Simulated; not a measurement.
Input (B3LYP-D3(BJ)/def2-TZVP):

Input:
```yaml
crystal:
  periodic: [false, false, false]
  atoms:
    - {symbol: C, position_ang: [-0.12724804, 0.00303647, 0.00763268]}
    - {symbol: Si, position_ang: [1.73943186, 0.02084568, 0.08016938]}
    - {symbol: H, position_ang: [-0.49467595, -0.59433487, -0.83617289]}
    - {symbol: H, position_ang: [-0.53829960, 1.01378173, -0.10797928]}
    - {symbol: H, position_ang: [-0.56460161, -0.42190321, 0.91979197]}
basis:
  gaussian:
    orbitals: def2-TZVP
hamiltonian:
  xc: b3lyp
  dispersion: d3bj
total_charge: 1
relax: {f_tol: 0.002, max_steps: 150}
```

Output:

```
Functional definition: B3LYP
integrals: 0.02 GiB planned
573 factors; their error is unknown
mean field: 0.19 GiB planned
mean field evaluation 1: about -8938.1755 eV, gradient 8.7e1 eV
mean field evaluation 2: about -8852.8098 eV, gradient 1.5e2 eV
mean field evaluation 4: about -8955.0639 eV, gradient 7.8e0 eV
mean field evaluation 8: about -8955.2321 eV, gradient 2.3e-1 eV
mean field -8955.23220457 eV, -329.0987134437 hartree, gradient 1.5e-5 eV, S^2 0.000000; 0 other end points of the search recorded, 0 dependent functions left out
the calculation of the forces begins
reference -8955.23240362 eV, -329.0987207583 hartree; 11, 11 occupied and 75, 75 virtual orbitals, 573 factors
relax step   1: F+E_penalty+E_count = -8955.36389616 eV  Δ(F+E_penalty+E_count) = +0.000e0 eV  max|allowed force component| = 1.072e0 eV/Å  Δτ_max = 0.0000 Å  (25 SCF iters, accepted)
these checks for a lower state are left out or cut short: starts, cluster_reference, orbital_swaps, neighbouring_geometries, increment
integrals: 0.02 GiB planned
573 factors; their error is unknown
mean field: 0.19 GiB planned
mean field evaluation 16: about -8955.2376 eV, gradient 1.7e0 eV
mean field -8955.25985244 eV, -329.0997294839 hartree, gradient 7.8e-6 eV, S^2 0.000000; 0 other end points of the search recorded, 0 dependent functions left out
the calculation of the forces begins
reference -8955.26005113 eV, -329.0997367856 hartree; 11, 11 occupied and 75, 75 virtual orbitals, 573 factors
relax step   2: F+E_penalty+E_count = -8955.39202738 eV  Δ(F+E_penalty+E_count) = -2.813e-2 eV  max|allowed force component| = 5.280e-1 eV/Å  Δτ_max = 0.0329 Å  (29 SCF iters, accepted)
these checks for a lower state are left out or cut short: starts, cluster_reference, orbital_swaps, neighbouring_geometries, increment
integrals: 0.02 GiB planned
573 factors; their error is unknown
mean field: 0.19 GiB planned
mean field -8955.26640402 eV, -329.0999702503 hartree, gradient 7.3e-6 eV, S^2 0.000000; 0 other end points of the search recorded, 0 dependent functions left out
the calculation of the forces begins
reference -8955.26660242 eV, -329.0999775412 hartree; 11, 11 occupied and 75, 75 virtual orbitals, 573 factors
relax step   3: F+E_penalty+E_count = -8955.39887108 eV  Δ(F+E_penalty+E_count) = -6.844e-3 eV  max|allowed force component| = 5.706e-2 eV/Å  Δτ_max = 0.0213 Å  (29 SCF iters, accepted)
these checks for a lower state are left out or cut short: starts, cluster_reference, orbital_swaps, neighbouring_geometries, increment
integrals: 0.02 GiB planned
573 factors; their error is unknown
mean field: 0.19 GiB planned
mean field evaluation 32: about -8955.2665 eV, gradient 2.2e-1 eV
mean field -8955.26654909 eV, -329.0999755813 hartree, gradient 7.2e-6 eV, S^2 0.000000; 0 other end points of the search recorded, 0 dependent functions left out
the calculation of the forces begins
reference -8955.26674750 eV, -329.0999828728 hartree; 11, 11 occupied and 75, 75 virtual orbitals, 573 factors
relax step   4: F+E_penalty+E_count = -8955.39899237 eV  Δ(F+E_penalty+E_count) = -1.213e-4 eV  max|allowed force component| = 2.318e-2 eV/Å  Δτ_max = 0.0017 Å  (30 SCF iters, accepted)
these checks for a lower state are left out or cut short: starts, cluster_reference, orbital_swaps, neighbouring_geometries, increment
integrals: 0.02 GiB planned
573 factors; their error is unknown
mean field: 0.19 GiB planned
mean field -8955.26657535 eV, -329.0999765465 hartree, gradient 1.4e-5 eV, S^2 0.000000; 0 other end points of the search recorded, 0 dependent functions left out
the calculation of the forces begins
reference -8955.26677377 eV, -329.0999838381 hartree; 11, 11 occupied and 75, 75 virtual orbitals, 573 factors
relax step   5: F+E_penalty+E_count = -8955.39900859 eV  Δ(F+E_penalty+E_count) = -1.622e-5 eV  max|allowed force component| = 5.003e-5 eV/Å  Δτ_max = 0.0009 Å  (20 SCF iters, accepted)
integrals: 0.02 GiB planned
573 factors; their error is unknown
mean field: 0.19 GiB planned
mean field -8955.26657535 eV, -329.0999765465 hartree, gradient 1.4e-5 eV, S^2 0.000000; 1 other end points of the search recorded, 0 dependent functions left out
the calculation of the forces begins
reference -8955.26677377 eV, -329.0999838381 hartree; 11, 11 occupied and 75, 75 virtual orbitals, 573 factors
Total energy: -8955.39920701 eV, -329.1048506700 hartree
Atom 0 at    -0.121167     0.003101     0.007868 Å, force    -0.000050     0.000018    -0.000007 eV/Å
Atom 1 at     1.687647     0.020343     0.078166 Å, force     0.000030    -0.000006     0.000003 eV/Å
Atom 2 at    -0.479141    -0.598954    -0.842260 Å, force     0.000008     0.000008     0.000014 eV/Å
Atom 3 at    -0.523124     1.022068    -0.108192 Å, force     0.000002    -0.000025     0.000003 eV/Å
Atom 4 at    -0.549609    -0.425133     0.927860 Å, force     0.000010     0.000005    -0.000013 eV/Å
Dipole moment:     0.131386     0.001253     0.005108 e Å
```
